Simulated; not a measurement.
Born–Oppenheimer molecular dynamics of C3H6LiO (11 atoms, charge 1, multiplicity 1). It starts from a relaxed structure.

These are results of RKS B3LYP/STO-3G, not measurements.

```yaml
ensemble: NVE (velocity Verlet)
time_step: 0.5 fs
steps_asked: 500
starting_velocities_drawn_for: 300 K
seed: 337408
```

Frames 10 fs apart, positions in Å, forces in eV/Å.

Velocities at 90.0 fs (Å/ps):

```
Li 1.59 0.59 1.98
C -4.92 0.63 -5.77
C 4.24 0.24 -1.71
C -0.46 0.33 5.37
O 1.59 -1.77 3.24
H -13.57 15.18 3.66
H -5.61 -4.73 8.88
H 2.04 6.93 -20.98
H 8.77 -1.61 -9.71
H -5.11 1.16 -26.03
H -8.99 -7.16 4.34
```

```xyz
11
Properties=species:S:1:pos:R:3:forces:R:3 time_fs=90.0 energy_less_start_eV=0.158 T=165
Li -0.059 -0.132 -3.236 0.03 -0.02 0.06
C 0.529 -0.151 1.579 0.46 0.17 -0.73
C -0.543 0.312 0.553 -0.90 0.29 0.44
C -0.194 0.063 -0.998 2.22 -1.34 0.40
O -1.622 0.892 0.790 0.32 -0.22 0.23
H 0.132 -0.638 2.478 -0.44 -0.01 0.00
H 1.232 -0.829 1.067 0.09 0.05 0.24
H 1.055 0.768 1.882 0.28 -0.04 0.18
H 0.017 -1.031 -1.122 -0.35 0.15 0.06
H -1.082 0.388 -1.499 -1.36 0.64 -0.99
H 0.748 0.609 -1.259 -0.35 0.32 0.12
11
Properties=species:S:1:pos:R:3:forces:R:3 time_fs=100.0 energy_less_start_eV=0.191 T=138
Li -0.040 -0.127 -3.214 0.11 -0.03 -0.04
C 0.509 -0.134 1.528 0.52 0.01 0.78
C -0.550 0.321 0.536 0.52 -0.55 -0.58
C -0.188 0.047 -0.992 1.91 -0.39 -0.06
O -1.604 0.874 0.830 -1.40 0.72 0.28
H -0.049 -0.438 2.424 0.27 -0.20 0.31
H 1.181 -0.933 1.183 -0.25 -0.11 -0.16
H 1.133 0.735 1.790 0.07 0.10 0.11
H -0.004 -1.047 -1.137 0.17 0.25 0.15
H -1.011 0.389 -1.574 -1.99 0.67 -0.82
H 0.699 0.700 -1.200 0.07 -0.47 0.02
11
Properties=species:S:1:pos:R:3:forces:R:3 time_fs=110.0 energy_less_start_eV=0.203 T=127
Li -0.012 -0.124 -3.194 0.07 -0.04 -0.17
C 0.524 -0.121 1.536 -0.48 -0.39 0.14
C -0.564 0.318 0.507 -0.35 0.83 1.48
C -0.174 0.045 -1.049 1.84 -0.76 1.70
O -1.630 0.876 0.873 0.85 -0.61 -1.13
H -0.009 -0.325 2.477 0.03 0.05 0.14
H 0.997 -1.056 1.213 0.38 -0.01 -0.10
H 1.268 0.668 1.739 0.03 -0.01 -0.33
H 0.039 -1.053 -1.094 -0.27 0.30 -0.19
H -1.069 0.371 -1.523 -1.56 0.66 -1.37
H 0.766 0.639 -1.207 -0.55 -0.01 -0.18
11
Properties=species:S:1:pos:R:3:forces:R:3 time_fs=120.0 energy_less_start_eV=0.188 T=140
Li 0.024 -0.127 -3.197 0.14 -0.10 -0.30
C 0.526 -0.138 1.554 0.41 0.39 -0.73
C -0.571 0.348 0.554 0.85 -0.82 -0.42
C -0.187 0.051 -1.061 1.43 -0.38 0.82
O -1.641 0.864 0.868 -0.77 0.44 -0.23
H 0.143 -0.192 2.586 -0.07 0.04 -0.16
H 0.944 -1.095 1.224 -0.12 -0.45 0.08
H 1.361 0.580 1.485 0.01 0.16 0.30
H -0.017 -1.061 -1.176 0.08 0.56 0.27
H -1.025 0.355 -1.676 -1.53 0.59 -0.22
H 0.730 0.660 -1.357 -0.42 -0.44 0.61
11
Properties=species:S:1:pos:R:3:forces:R:3 time_fs=130.0 energy_less_start_eV=0.098 T=217
Li 0.072 -0.139 -3.234 0.00 0.01 0.10
C 0.561 -0.148 1.528 -0.31 0.74 0.54
C -0.559 0.343 0.582 -0.69 -0.18 -0.84
C -0.223 0.070 -1.037 1.82 -0.37 1.06
O -1.664 0.859 0.841 0.72 -0.21 0.18
H 0.223 -0.025 2.571 -0.04 -0.07 -0.04
H 0.791 -1.201 1.347 0.22 -0.25 -0.18
H 1.447 0.496 1.390 0.16 -0.24 -0.11
H -0.026 -1.044 -1.132 -0.30 0.79 0.00
H -1.138 0.434 -1.504 -0.57 0.23 -0.69
H 0.726 0.684 -1.228 -1.00 -0.47 -0.02
11
Properties=species:S:1:pos:R:3:forces:R:3 time_fs=140.0 energy_less_start_eV=0.171 T=154
Li 0.119 -0.151 -3.262 -0.04 0.03 0.30
C 0.587 -0.137 1.518 -0.77 0.06 0.05
C -0.572 0.319 0.557 0.32 0.47 0.76
C -0.258 0.101 -0.967 1.75 -0.65 -1.40
O -1.663 0.850 0.827 0.00 -0.07 0.67
H 0.295 0.113 2.553 0.23 0.04 -0.10
H 0.678 -1.222 1.426 -0.03 -0.50 0.09
H 1.574 0.279 1.259 -0.23 0.38 -0.06
H -0.106 -1.026 -1.109 0.09 1.08 -0.04
H -1.148 0.469 -1.498 -0.38 0.14 -0.35
H 0.674 0.747 -1.190 -0.95 -0.96 0.09
11
Properties=species:S:1:pos:R:3:forces:R:3 time_fs=150.0 energy_less_start_eV=0.147 T=175
Li 0.158 -0.158 -3.256 -0.03 0.03 0.24
C 0.570 -0.145 1.508 0.10 0.86 0.04
C -0.575 0.325 0.573 0.19 -0.15 -0.22
C -0.271 0.116 -0.988 2.48 -0.92 -1.30
O -1.661 0.838 0.852 -0.77 0.38 0.71
H 0.471 0.286 2.520 -0.25 -0.08 -0.16
H 0.572 -1.234 1.575 0.12 -0.48 -0.03
H 1.512 0.226 1.074 0.17 -0.29 0.08
H -0.061 -1.003 -1.167 -0.40 1.02 0.26
H -1.137 0.477 -1.573 -0.34 0.14 0.01
H 0.702 0.701 -1.242 -1.28 -0.52 0.37
11
Properties=species:S:1:pos:R:3:forces:R:3 time_fs=160.0 energy_less_start_eV=0.190 T=138
Li 0.190 -0.162 -3.223 -0.04 0.02 0.06
C 0.563 -0.140 1.492 0.34 0.57 0.09
C -0.586 0.335 0.581 -0.76 0.08 -0.73
C -0.236 0.104 -1.081 0.91 -0.08 1.54
O -1.681 0.836 0.910 1.01 -0.43 -0.41
H 0.504 0.428 2.439 0.17 -0.15 -0.07
H 0.498 -1.209 1.705 -0.31 -0.49 0.10
H 1.528 0.026 0.988 0.04 0.18 0.16
H -0.111 -1.034 -1.152 0.10 1.23 -0.11
H -1.162 0.494 -1.521 -0.31 0.13 -0.63
H 0.700 0.768 -1.230 -1.15 -1.06 0.00
11
Properties=species:S:1:pos:R:3:forces:R:3 time_fs=170.0 energy_less_start_eV=0.199 T=130
Li 0.215 -0.163 -3.186 0.05 -0.03 -0.14
C 0.570 -0.131 1.480 -0.56 0.58 -0.17
C -0.614 0.340 0.536 1.55 -0.14 0.03
C -0.250 0.114 -1.081 1.52 -0.43 0.31
O -1.672 0.822 0.953 -0.41 0.08 -0.58
H 0.597 0.511 2.380 -0.12 -0.01 -0.18
H 0.295 -1.137 1.803 0.21 -0.59 0.17
H 1.563 -0.120 1.009 -0.15 -0.10 -0.20
H -0.040 -1.010 -1.216 -0.32 1.04 0.28
H -1.089 0.460 -1.712 -0.57 0.20 0.03
H 0.718 0.720 -1.294 -1.20 -0.61 0.45
11
Properties=species:S:1:pos:R:3:forces:R:3 time_fs=180.0 energy_less_start_eV=0.155 T=168
Li 0.243 -0.167 -3.170 0.03 0.00 -0.03
C 0.542 -0.128 1.458 0.60 0.26 -0.26
C -0.583 0.346 0.507 -0.95 -0.01 1.31
C -0.277 0.129 -1.050 1.94 -0.37 0.06
O -1.657 0.801 0.954 0.23 0.01 -0.89
H 0.646 0.621 2.264 0.14 -0.16 -0.09
H 0.277 -1.089 1.906 -0.31 -0.36 0.23
H 1.490 -0.274 0.923 0.15 0.21 0.08
H -0.064 -0.986 -1.140 -0.18 0.74 -0.06
H -1.128 0.459 -1.656 -0.63 0.30 -0.20
H 0.680 0.752 -1.202 -1.02 -0.61 -0.14
11
Properties=species:S:1:pos:R:3:forces:R:3 time_fs=190.0 energy_less_start_eV=0.172 T=153
Li 0.272 -0.171 -3.160 -0.09 0.01 0.03
C 0.549 -0.138 1.436 1.04 0.53 0.79
C -0.576 0.341 0.548 0.41 -0.32 -0.65
C -0.291 0.144 -1.030 1.15 -0.07 0.17
O -1.657 0.791 0.915 -1.29 0.63 0.34
H 0.778 0.668 2.155 0.00 -0.10 0.11
H 0.205 -1.004 2.007 0.08 -0.47 0.17
H 1.467 -0.348 0.874 -0.02 -0.29 -0.02
H -0.133 -0.964 -1.128 0.13 0.42 -0.18
H -1.212 0.498 -1.466 -0.90 0.27 -0.95
H 0.601 0.810 -1.267 -0.50 -0.62 0.18
11
Properties=species:S:1:pos:R:3:forces:R:3 time_fs=200.0 energy_less_start_eV=0.164 T=160
Li 0.288 -0.173 -3.149 -0.04 0.03 -0.07
C 0.616 -0.148 1.471 -0.63 -0.06 -0.36
C -0.582 0.328 0.564 -0.56 0.41 -0.11
C -0.327 0.167 -1.029 2.02 -0.49 -0.08
O -1.696 0.804 0.885 0.91 -0.37 0.31
H 0.955 0.660 2.142 0.02 0.03 -0.18
H 0.252 -0.978 2.087 -0.18 -0.17 0.34
H 1.434 -0.548 0.857 0.15 0.30 -0.04
H -0.096 -0.902 -1.242 -0.09 -0.37 0.33
H -1.203 0.473 -1.573 -1.27 0.58 -0.49
H 0.579 0.782 -1.306 -0.32 0.11 0.34
```

Of the whole run (250 fs, mean temperature of the second half 159 K): The conserved energy stayed within 0.2 meV per atom of its start (net change 0.051 meV per atom), so the integration is sound. The temperature averaged 0.53 of the 300 K drawn at the start: a run that starts near a minimum puts about half its kinetic energy into the potential. A run of 0.25 ps of so small a system gives no equilibrium averages. Limits of this set-up: minimal basis, the dipole of an ion depends on the origin.

Run time: 19 min on 1 thread of Intel(R) Xeon(R) Processor @ 2.70GHz, on a shared host, peak memory 0.094 GiB.
